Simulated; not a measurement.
`CB(Cl)Cl` + PH₃ → `C[B-]([PH3+])(Cl)Cl`  (adduct formation)

Isolated molecules relaxed with PBE0-D4/def2-TZVP; ΔE leaves out vibrations. CCSD(T)/CBS adds triple-zeta CCSD(T) − MP2 to the extrapolated MP2 energy (def2 sets, frozen cores). This one scheme is used for every species. Functionals use def2-TZVPP. B3LYP here is the variant with VWN-RPA as its local correlation; programs differ in this. HSE06 is defined as in plane-wave codes. Each species was taken in one conformer, which may not be the lowest.

`CB(Cl)Cl`:

```xyz
7

C     0.447    0.477    0.383
B    -0.481   -0.462   -0.431
Cl    0.122   -1.366   -1.804
Cl   -2.157   -0.696    0.020
H     0.910   -0.121    1.179
H     1.260    0.885   -0.219
H    -0.100    1.284    0.872
```

PH₃:

```xyz
4

P    -0.382   -0.431    0.077
H    -0.732    0.821   -0.495
H     0.780   -0.561   -0.729
H     0.333    0.171    1.146
```

`C[B-]([PH3+])(Cl)Cl`:

```xyz
11

C     1.000    0.165   -1.166
B     0.402   -0.603    0.083
P    -1.149    0.376    0.874
Cl   -0.389   -2.227   -0.318
Cl    1.531   -0.693    1.545
H     1.382    1.156   -0.905
H     1.842   -0.415   -1.556
H     0.276    0.271   -1.979
H    -0.918    1.670    1.380
H    -1.698   -0.283    1.983
H    -2.279    0.583    0.060
```

```
             level  ΔE (kJ/mol)  difference from CCSD(T)/CBS
         revPBE-D4        -38.3                         -9.5
           BLYP-D4        -19.4                          9.4
         r2SCAN-D4        -29.2                         -0.4
            B97M-V         -8.4                         20.4
           PBE0-D4        -37.7                         -8.9
          B3LYP-D4        -22.4                          6.4
        r2SCANh-D4        -30.6                         -1.8
        r2SCAN0-D4        -32.8                         -4.0
          HSE06-D4        -37.3                         -8.5
          BHLYP-D4        -25.6                          3.2
      CAM-B3LYP-D4        -21.7                          7.1
           ωB97X-V        -28.4                          0.4
            B2PLYP        -11.4                         17.4
          PBE-QIDH        -34.4                         -5.6
               PBE        -20.0                          8.8
            revPBE         -1.6                         27.2
              BLYP         12.0                         40.8
            r2SCAN        -25.5                          3.3
              PBE0        -24.7                          4.1
             B3LYP          1.8                         30.6
           r2SCANh        -26.5                          2.3
           r2SCAN0        -28.3                          0.5
             HSE06        -25.0                          3.8
             BHLYP         -5.6                         23.2
           LC-ωPBE        -27.8                          1.0
RPA@PBE/def2-TZVPP         -9.5                         19.3
       HF/def2-SVP         17.0                         45.8
      MP2/def2-SVP        -21.1                          7.7
     CCSD/def2-SVP         -4.4                         24.4
  CCSD(T)/def2-SVP         -8.2                         20.6
     HF/def2-TZVPP         16.5                         45.3
    MP2/def2-TZVPP        -34.2                         -5.4
SCS-MP2/def2-TZVPP        -22.5                          6.3
   CCSD/def2-TZVPP        -12.6                         16.2
CCSD(T)/def2-TZVPP        -18.7                         10.1
    MP2/def2-QZVPP        -40.1                        -11.3
SCS-MP2/def2-QZVPP        -28.1                          0.7
      HF/CBS(def2)         15.9                         44.7
     MP2/CBS(def2)        -44.3                        -15.5
    CCSD/CBS(def2)        -22.7                          6.1
       CCSD(T)/CBS        -28.8                            0
```

Largest T1 diagnostic among the species: 0.013.

At CCSD(T), def2-SVP lies +20.6 kJ/mol from the extrapolated value and def2-TZVPP +10.1 kJ/mol. From PBE to PBE0 (25 % exact exchange), in def2-TZVPP and without D4, ΔE moves by −4.7 kJ/mol. Leaving LDA and LC-ωPBE aside and taking each functional with its dispersion term where it has one, the values spread over 29.9 kJ/mol, from revPBE-D4 to B97M-V. LDA lies −36.9 kJ/mol from PBE without D4.

CCSD(T)/CBS has its own doubt, a few kJ/mol and more with outer-core shells, so smaller differences from it don't rank the levels.

Wall-clock times of runs on species here (4 to 11 atoms): CCSD(T)/def2-SVP single point (3 runs), 0.2 to 4.3 s each on 2 to 4 threads; LC-wPBE/def2-TZVPP single point, 1.5 s on 4 threads; B3LYP-D4/def2-TZVPP single point (3 runs), 0.85 to 5.5 s each on 2 to 4 threads; r2SCANh-D4/def2-TZVPP single point (3 runs), 1.4 to 6 s each on 2 to 4 threads; CCSD(T)/def2-QZVPP single point, 10 s on 2 threads; PBE0-D4/def2-TZVP vibrational analysis (3 runs), 8.5 s to 2.6 min each on 2 to 4 threads. The processor was Arm Neoverse V1 (where recorded). Some hosts were shared, and the program was a development build.
